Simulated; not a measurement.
Values are calculated unless marked as measured or tabulated.
Ac79+, 10 electrons, occupied as [Ne] (the NIST ground configuration). Level of theory: non-relativistic Kohn-Sham, LDA (Slater exchange, Perdew-Wang correlation), spin-unpolarised, spherical densities, point nucleus; relativity is left out, which matters for an element this heavy (a radial shooting solver on a logarithmic mesh with Libxc functionals).

Unscreened Slater integrals over Kohn-Sham orbitals (cm^-1).

| integral | value |
|---|---|
| F0(2p,2p) | 3378200 |
| F2(2p,2p) | 1625900 |
| F0(2p,2s) | 3035200 |
| G1(2p,2s) | 1674700 |
| F0(2p,1s) | 4542300 |
| G1(2p,1s) | 907580 |
| F0(2s,2s) | 2825700 |
| F0(2s,1s) | 3948100 |
| G0(2s,1s) | 399280 |
| F0(1s,1s) | 1.2119e+07 |

Timing: the calculation behind this took 0.05 s of wall time on one thread (processor not recorded).
